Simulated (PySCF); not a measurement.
These 3 structures share the formula C4H9B. Computed with PBE0-D3(BJ)/def2-SVP geometry optimisation, gas phase in PySCF 2.14.0. One conformer each; no zero-point energy, no entropy. No frequencies were run at this level. Point groups hold within 0.08 Å.

Question: Order them by energy at this level, lowest first, and give relative energies in kJ/mol.
A. `[CH2:1]=[C:2]([CH3:3])[BH:4][CH3:5]` with C1–C2–B4–C5 180°
B. `[BH2:1][CH2:2][C:3](=[CH2:4])[CH3:5]` with H–B1–C2–C3 -16° and 167°, B1–C2–C3–C4 -111°
C. `[BH2:1][CH:2]1[CH2:3][CH2:4][CH2:5]1` with H–B1–C2–C3 -37° and 146°, B1–C2–C3–C4 -148°, C2–C3–C4–C5 16°, C3–C4–C5–C2 -16°, B1–C2–C5–C4 147°

Answer: A (0.0), B (58.7), C (76.3).

As drawn, the lowest has a C=C bond outside aromatic rings, which the highest lacks; the highest has a four-membered ring, which the lowest lacks.

| SMILES | E (Eh) | E rel (kJ/mol) | dipole (D) | point group | A, B, C (MHz) |
| --- | --- | --- | --- | --- | --- |
| C=C(C)BC | -182.30996 | 0.0 | 0.68 | – | 8070, 3493, 2513 |
| BCC(=C)C | -182.28761 | 58.7 | 0.67 | C1 | 7437, 3849, 2909 |
| BC1CCC1 | -182.28089 | 76.3 | 0.76 | near Cs | 9916, 4273, 3324 |

Time and hardware: 3 timed runs behind this (PBE0-D3(BJ)/def2-SVP geometry optimisation; inputs of 14 atoms) took 49 to 77 s of wall time each, on one thread of Arm Neoverse V1 or Arm Neoverse V2 (where recorded). Some hosts were shared, so the times are rough.
